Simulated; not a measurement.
Starting geometry of a relaxation: HfBr3 (intended: SMILES [Br][Hf]([Br])[Br]), positions of Hf1 and Br4 exchanged.

```xyz
4

Hf     1.9630    -0.7041     1.2595
Br    -1.8939    -1.5380    -0.2694
Br    -0.0242     2.2089    -1.0568
Br    -0.0448     0.0331     0.0667
```
Charge 0, spin multiplicity 2.

Question: Describe the outcome of relaxing it with PBE/def2-TZVP with def2 ECPs, unrestricted as run.

Answer: After 19 energy evaluations the energy has fallen by 201.3 kcal/mol and the intended bonds are there. Against the start: No longer counted as bonds: Br2–Br4 (2.45 → 4.31 Å), Br3–Br4 (2.45 → 4.31 Å). Newly counted as bonds: Hf1–Br2 (4.23 → 2.49 Å), Hf1–Br3 (4.22 → 2.49 Å). The end point (D3h): minimum.

Final geometry:
```xyz
4

Hf    -0.0003     0.0002     0.0005
Br     0.0482    -2.2486     1.0589
Br     1.9351     1.5384     0.2617
Br    -1.9829     0.7099    -1.3210
```

At the end point <S²> = 0.75. Spin–orbit coupling is left out, which matters for heavy atoms. The multiplicity was held at 2; other spin states were not compared, and one may lie lower. Bonds are judged by distance (1.2 times the sum of covalent radii, 1.32 for bridging hydrogen, 1.5 where pieces are held stiffly; atoms across a flat four-ring of two O, N, S or halogen bridges, and doubly bridged s-block atoms, are not joined).
